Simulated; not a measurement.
Born–Oppenheimer molecular dynamics of CH₉NOSi (13 atoms, charge 0, multiplicity 1). It starts at the highest image of a converged band, a first-order saddle point between two minima.

These are results of an electronic-structure code, RKS PBE/def2-SVP, not measurements.

```json
{"ensemble": "NVE (velocity Verlet)", "time step": "0.5 fs", "steps asked": "200", "starting velocities drawn for": "100 K", "seed": "8715"}
```

Frames 2.5 fs apart, positions in Å, forces in eV/Å.

Velocities at 50.0 fs (Å/ps):

```
Si -1.79 -1.30 5.17
H -22.26 -78.63 -76.46
H -0.98 -0.64 7.43
H -0.78 10.28 1.30
N 0.50 3.78 1.97
H -3.80 -59.72 -75.11
O 3.17 6.63 -1.21
C -0.28 -0.94 1.82
H 12.95 -10.84 -21.97
H -11.52 16.77 -23.88
H 12.77 -2.07 9.57
H -4.54 15.49 5.82
H 14.22 -0.90 -0.62
```

```xyz
13
Properties=species:S:1:pos:R:3:forces:R:3 time_fs=50.0 energy_less_start_eV=-1.241 T=973
Si -0.868 -0.263 0.482 -1.94 -0.88 0.28
H -1.327 -2.639 -3.270 -0.33 -0.42 -0.04
H -1.972 -0.533 -0.445 -0.96 -0.47 0.05
H -1.298 0.149 1.848 0.17 0.27 0.27
N 0.090 -1.636 0.617 1.03 -1.26 0.78
H -0.847 -2.061 -3.204 0.34 0.42 0.06
O -0.272 0.867 -0.502 -0.47 1.08 -0.95
C 0.919 1.486 -0.359 2.54 1.06 0.02
H 0.497 -2.030 1.474 -0.13 0.19 -0.30
H 0.117 -2.294 -0.157 0.12 -0.18 -0.14
H 1.033 2.252 -1.171 0.12 -0.09 0.30
H 1.792 0.762 -0.461 -0.37 0.42 0.08
H 1.061 2.013 0.636 -0.11 -0.14 -0.40
13
Properties=species:S:1:pos:R:3:forces:R:3 time_fs=52.5 energy_less_start_eV=-1.269 T=993
Si -0.875 -0.267 0.495 -1.71 0.05 -0.22
H -1.378 -2.831 -3.461 0.75 0.88 0.10
H -2.002 -0.548 -0.424 -0.65 -0.36 0.19
H -1.295 0.182 1.859 0.18 0.19 0.17
N 0.093 -1.629 0.622 0.54 -1.46 -1.01
H -0.861 -2.215 -3.392 -0.74 -0.87 -0.09
O -0.266 0.885 -0.507 -1.26 0.13 -0.42
C 0.925 1.487 -0.354 2.10 1.55 0.26
H 0.530 -2.055 1.419 0.29 -0.20 0.57
H 0.092 -2.252 -0.211 0.18 0.31 0.67
H 1.068 2.247 -1.142 0.05 0.29 -0.16
H 1.778 0.804 -0.446 0.52 -0.56 -0.08
H 1.092 2.008 0.626 -0.24 0.05 0.02
13
Properties=species:S:1:pos:R:3:forces:R:3 time_fs=55.0 energy_less_start_eV=-1.367 T=1061
Si -0.885 -0.271 0.508 -1.62 0.67 -0.60
H -1.396 -2.983 -3.646 -0.26 -0.31 -0.03
H -2.068 -0.585 -0.392 -0.01 -0.12 0.49
H -1.281 0.226 1.879 0.22 0.03 -0.07
N 0.099 -1.629 0.624 0.53 -1.12 -0.38
H -0.908 -2.408 -3.584 0.26 0.32 0.04
O -0.264 0.904 -0.513 -1.39 -0.42 0.03
C 0.941 1.495 -0.348 1.60 1.17 0.02
H 0.576 -2.088 1.391 0.05 0.05 0.19
H 0.078 -2.195 -0.233 0.25 -0.14 0.26
H 1.105 2.259 -1.121 -0.03 0.37 -0.34
H 1.790 0.817 -0.434 0.62 -0.77 -0.12
H 1.109 2.006 0.617 -0.23 0.27 0.52
13
Properties=species:S:1:pos:R:3:forces:R:3 time_fs=57.5 energy_less_start_eV=-1.429 T=1105
Si -0.899 -0.273 0.519 -1.19 0.93 -0.68
H -1.426 -3.151 -3.833 -0.52 -0.61 -0.06
H -2.137 -0.628 -0.331 0.42 0.10 0.56
H -1.254 0.272 1.895 0.21 -0.12 -0.23
N 0.107 -1.633 0.624 0.60 -0.60 0.80
H -0.942 -2.585 -3.775 0.52 0.61 0.06
O -0.267 0.921 -0.519 -0.86 -0.51 0.34
C 0.965 1.509 -0.342 1.57 0.31 -0.20
H 0.625 -2.118 1.374 -0.36 0.47 -0.38
H 0.079 -2.148 -0.241 0.28 -0.72 -0.50
H 1.141 2.290 -1.118 -0.12 -0.06 -0.01
H 1.834 0.789 -0.430 -0.37 0.11 0.01
H 1.112 2.018 0.635 -0.17 0.10 0.28
13
Properties=species:S:1:pos:R:3:forces:R:3 time_fs=60.0 energy_less_start_eV=-1.438 T=1112
Si -0.915 -0.274 0.529 -0.27 0.94 -0.65
H -1.478 -3.345 -4.022 0.73 0.85 0.09
H -2.182 -0.666 -0.239 0.41 0.20 0.33
H -1.215 0.311 1.899 0.14 -0.18 -0.17
N 0.117 -1.640 0.627 -0.15 -0.24 -0.55
H -0.955 -2.736 -3.962 -0.73 -0.84 -0.08
O -0.273 0.936 -0.524 -0.16 -0.45 0.55
C 0.997 1.525 -0.337 0.72 -0.16 0.09
H 0.656 -2.123 1.340 -0.01 0.17 0.16
H 0.096 -2.138 -0.270 0.28 -0.30 0.23
H 1.169 2.318 -1.116 -0.15 -0.36 0.24
H 1.858 0.766 -0.425 -0.76 0.60 0.10
H 1.105 2.034 0.668 -0.06 -0.22 -0.34
13
Properties=species:S:1:pos:R:3:forces:R:3 time_fs=62.5 energy_less_start_eV=-1.428 T=1104
Si -0.931 -0.272 0.538 1.00 0.92 -0.57
H -1.498 -3.501 -4.208 -0.08 -0.10 -0.01
H -2.205 -0.693 -0.127 0.01 0.16 -0.08
H -1.168 0.340 1.893 0.06 -0.16 0.07
N 0.127 -1.649 0.627 -0.78 0.09 -1.56
H -0.999 -2.924 -4.153 0.09 0.10 0.01
O -0.280 0.950 -0.527 0.29 -0.45 0.67
C 1.032 1.540 -0.331 -1.03 -0.32 0.45
H 0.686 -2.118 1.315 0.31 -0.05 0.62
H 0.130 -2.146 -0.287 0.20 0.07 0.75
H 1.189 2.327 -1.102 -0.07 -0.16 0.03
H 1.843 0.774 -0.415 -0.11 0.15 0.06
H 1.095 2.039 0.684 0.12 -0.24 -0.45
13
Properties=species:S:1:pos:R:3:forces:R:3 time_fs=65.0 energy_less_start_eV=-1.305 T=1018
Si -0.946 -0.269 0.545 2.10 0.88 -0.51
H -1.522 -3.664 -4.393 -0.67 -0.78 -0.07
H -2.228 -0.711 -0.020 -0.41 0.09 -0.42
H -1.117 0.359 1.891 -0.01 -0.14 0.26
N 0.134 -1.656 0.622 -0.40 0.26 -0.11
H -1.039 -3.106 -4.344 0.67 0.78 0.07
O -0.286 0.962 -0.527 0.49 -0.47 0.74
C 1.062 1.553 -0.323 -2.64 -0.45 0.30
H 0.730 -2.111 1.322 -0.28 0.47 -0.01
H 0.176 -2.155 -0.267 0.10 -0.26 -0.06
H 1.205 2.327 -1.087 0.02 0.17 -0.30
H 1.822 0.788 -0.401 0.76 -0.64 -0.03
H 1.092 2.032 0.676 0.24 0.08 0.13
13
Properties=species:S:1:pos:R:3:forces:R:3 time_fs=67.5 energy_less_start_eV=-1.219 T=958
Si -0.956 -0.264 0.551 2.47 0.66 -0.50
H -1.575 -3.859 -4.582 0.69 0.79 0.07
H -2.272 -0.723 0.064 -0.27 0.18 -0.45
H -1.066 0.369 1.904 -0.03 -0.17 0.24
N 0.139 -1.663 0.617 -0.38 0.53 0.54
H -1.050 -3.255 -4.531 -0.69 -0.79 -0.07
O -0.290 0.972 -0.524 0.61 -0.43 0.78
C 1.079 1.564 -0.314 -2.50 -1.22 -0.29
H 0.760 -2.079 1.330 -0.48 0.62 -0.19
H 0.229 -2.177 -0.248 0.03 -0.38 -0.50
H 1.221 2.335 -1.087 0.02 0.04 -0.17
H 1.839 0.772 -0.389 0.29 -0.14 -0.01
H 1.103 2.029 0.675 0.24 0.30 0.54
13
Properties=species:S:1:pos:R:3:forces:R:3 time_fs=70.0 energy_less_start_eV=-1.209 T=950
Si -0.960 -0.257 0.556 2.25 0.34 -0.47
H -1.598 -4.020 -4.767 0.09 0.10 0.01
H -2.329 -0.723 0.121 0.28 0.39 -0.32
H -1.017 0.369 1.930 -0.04 -0.25 0.03
N 0.142 -1.667 0.612 -0.94 0.50 -0.86
H -1.092 -3.438 -4.722 -0.09 -0.10 -0.01
O -0.292 0.980 -0.519 0.72 -0.34 0.82
C 1.085 1.569 -0.305 -1.69 -1.51 -0.19
H 0.765 -2.011 1.332 0.10 0.24 0.43
H 0.282 -2.217 -0.252 -0.17 0.26 0.36
H 1.238 2.345 -1.096 -0.08 -0.32 0.22
H 1.873 0.749 -0.377 -0.54 0.66 0.03
H 1.127 2.040 0.702 0.13 0.03 -0.06
13
Properties=species:S:1:pos:R:3:forces:R:3 time_fs=72.5 energy_less_start_eV=-1.202 T=946
Si -0.960 -0.249 0.560 2.01 0.11 -0.40
H -1.619 -4.178 -4.952 -0.79 -0.90 -0.06
H -2.371 -0.700 0.158 0.65 0.49 -0.24
H -0.971 0.354 1.958 -0.06 -0.29 -0.16
N 0.141 -1.669 0.605 -0.96 0.53 -0.75
H -1.135 -3.624 -4.913 0.79 0.91 0.06
O -0.291 0.987 -0.510 0.71 -0.28 0.85
C 1.081 1.567 -0.298 -1.45 -1.04 0.30
H 0.773 -1.928 1.355 0.09 0.17 0.28
H 0.325 -2.245 -0.238 -0.23 0.40 0.49
H 1.251 2.337 -1.093 -0.15 -0.32 0.27
H 1.878 0.761 -0.363 -0.53 0.47 0.00
H 1.159 2.054 0.725 -0.07 -0.24 -0.62
13
Properties=species:S:1:pos:R:3:forces:R:3 time_fs=75.0 energy_less_start_eV=-1.285 T=1004
Si -0.956 -0.242 0.564 2.02 0.01 -0.40
H -1.672 -4.374 -5.140 0.62 0.70 0.05
H -2.377 -0.649 0.180 0.56 0.41 -0.27
H -0.928 0.322 1.978 -0.08 -0.23 -0.18
N 0.136 -1.669 0.595 -0.61 1.08 1.10
H -1.147 -3.773 -5.101 -0.62 -0.70 -0.05
O -0.288 0.994 -0.498 0.52 -0.28 0.86
C 1.070 1.559 -0.289 -1.76 -0.41 0.39
H 0.783 -1.834 1.391 -0.47 0.19 -0.61
H 0.356 -2.253 -0.201 0.01 -0.21 -0.38
H 1.254 2.311 -1.077 -0.15 0.06 -0.10
H 1.855 0.796 -0.350 0.22 -0.51 -0.10
H 1.187 2.056 0.715 -0.25 -0.12 -0.32
13
Properties=species:S:1:pos:R:3:forces:R:3 time_fs=77.5 energy_less_start_eV=-1.383 T=1072
Si -0.947 -0.234 0.566 2.20 -0.01 -0.46
H -1.698 -4.539 -5.325 0.25 0.29 0.02
H -2.351 -0.575 0.186 0.07 0.20 -0.37
H -0.890 0.277 1.987 -0.08 -0.09 -0.03
N 0.128 -1.665 0.588 -0.76 1.15 0.99
H -1.185 -3.952 -5.292 -0.25 -0.29 -0.02
O -0.282 0.999 -0.483 0.14 -0.32 0.83
C 1.050 1.550 -0.279 -1.36 -0.39 -0.23
H 0.769 -1.730 1.396 -0.21 -0.09 -0.48
H 0.386 -2.269 -0.181 0.02 -0.14 -0.30
H 1.250 2.289 -1.066 -0.13 0.26 -0.31
H 1.842 0.804 -0.342 0.40 -0.80 -0.12
H 1.201 2.052 0.689 -0.30 0.22 0.48
```

Of the whole run (100 fs, mean temperature of the second half 1031 K): The conserved energy stayed within 0.095 meV per atom of its start (net change 0.029 meV per atom), so the integration is sound. The system heated up, since it started high on the potential surface and ran downhill. A run of 0.1 ps of so small a system gives no equilibrium averages. The orbitals stay closed-shell, which can raise the energy where a bond breaks towards radicals; this wasn't checked here.

Time of the run: 6.1 min on 2 threads of Arm Neoverse V1, with other jobs on the host, peak memory 0.14 GiB.
